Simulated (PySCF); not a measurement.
Spinor energies of Fr⁷⁰⁺ (francium, charge +70)

Start: [Ne] 3s2 3p5; 3p1/2 filled at m_j = -1/2, +1/2; 3p3/2 filled at m_j = -1/2, +1/2, +3/2. Calculated with PySCF 2.14 in an uncontracted even-tempered set (17 s from 25 bohr⁻², ratio 2.4; 15 p from 33 bohr⁻², ratio 2.4; 4 d from 120 bohr⁻², ratio 2.6; 4 f from 170 bohr⁻², ratio 2.6): generalised Hartree-Fock with the X2C-1e Hamiltonian and a Gaussian nucleus; one run each with spin-orbit coupling (SO) switched off, then screened by Boettger's factors.

| spinor shell | electrons | ε, spin-free (eV) | ε, screened SO (eV) | weight of nominal j (screened SO) | rms radius, screened SO (bohr) |
| --- | --- | --- | --- | --- | --- |
| 1s1/2 | 2 | -107727.8 | -107669.1 | 1.000 | 0.0166 |
| 2s1/2 | 2 | -24556.6 | -24536.9 | 1.000 | 0.0665 |
| 2p1/2 | 2 | -21701.2 | -23864.9 | 1.000 | 0.0558 |
| 2p3/2 | 4 | -21701.2 | -20894.1 | 1.000 | 0.0644 |
| 3s1/2 | 2 | -9706.5 | -9699.9 | 1.000 | 0.161 |
| 3p1/2 | 2 | -8871.2 | -9436.2 | 1.000 | 0.152 |
| 3p3/2 | 3 | -8871.2 | -8654.0 | 1.000 | 0.166 |

| quantity | spin-free | screened SO |
| --- | --- | --- |
| E (hartree) | -18361.98719 | -18424.62134 |
| M_J | 3/2 | 3/2 |
| ⟨J²⟩ | 3.750 | 3.750 |
| ⟨L²⟩ | 2.000 | 2.097 |
| ⟨S²⟩ | 0.750 | 0.847 |

Each row is a mean over spinors that exchange with the open shell spreads, by up to 34.523 eV (3s1/2).

Breit and QED terms are absent; they matter most for the inner s and p1/2 levels.

Densities and radii are taken from the X2C orbitals without a picture-change correction, which distorts them close to the nucleus.

Without spin-orbit coupling the j labels of p, d and f shells carry no meaning; the spin-free column gives the mean over the occupied spinors of each nl shell.
